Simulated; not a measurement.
Reaction: SiH2ICl (chloro(iodo)silane, SMILES Cl[SiH2]I) → SiHICl (SMILES Cl[SiH]I, doublet) + H (doublet) (the H-Si bond breaks)
Each species at its own B3LYP-D3(BJ)/def2-TZVP minimum.

Total energies in hartree. Open shells are spin-unrestricted; no spin-orbit coupling. Correlated methods leave the cores frozen (noble-gas shells, and filled d and f shells in the p block). Past Kr the def2 sets carry scalar-relativistic core potentials. For partners of very few electrons the exact lower level stands in for a higher one. Spin-orbit terms, left out, reach several kcal/mol for Br and I, and more for heavier atoms.

| species | HF/def2-TZVPP | CCSD(T)/def2-TZVPP | HF/def2-QZVPP | CCSD(T)/def2-QZVPP | CCSD(T)/def2-SVP | CCSDT(Q)/def2-SVP |
|---|---|---|---|---|---|---|
| 1: SiH2ICl (SMILES Cl[SiH2]I) | -1046.37366 | -1046.88568 | -1046.39683 | -1046.95926 | -1046.46895 | -1046.47041 |
| 2: SiHICl (SMILES I[SiH]Cl, doublet) | -1045.75417 | -1046.23747 | -1045.77707 | -1046.30952 | -1045.82628 | -1045.82795 |
| 3: H (doublet) | -0.49981 | -0.49981 | -0.49998 | -0.49998 | -0.49928 | -0.49928 |

Question: Work out the bond dissociation energy (electronic) in kJ/mol: take Hartree-Fock from def2-QZVPP, extrapolate the CCSD(T) correlation energy as X^-3 (X = 3, 4), and add CCSDT(Q) - CCSD(T) in def2-SVP. 1 hartree = 2625.5 kJ/mol.

Answer: 
Species 1: correlation (64·(-0.56243) - 27·(-0.51202))/37 = -0.59922; step -0.00146; E1 = -1046.39683 + (-0.59922) + (-0.00146) = -1046.99751
Species 2: correlation (64·(-0.53245) - 27·(-0.48330))/37 = -0.56832; step -0.00167; E2 = -1045.77707 + (-0.56832) + (-0.00167) = -1046.34706
Species 3: correlation (64·(0.00000) - 27·(0.00000))/37 = 0.00000; step +0.00000; E3 = -0.49998 + (0.00000) + (+0.00000) = -0.49998
-1·E1 +1·E2 +1·E3 = 0.15047 hartree = 395.1 kJ/mol.
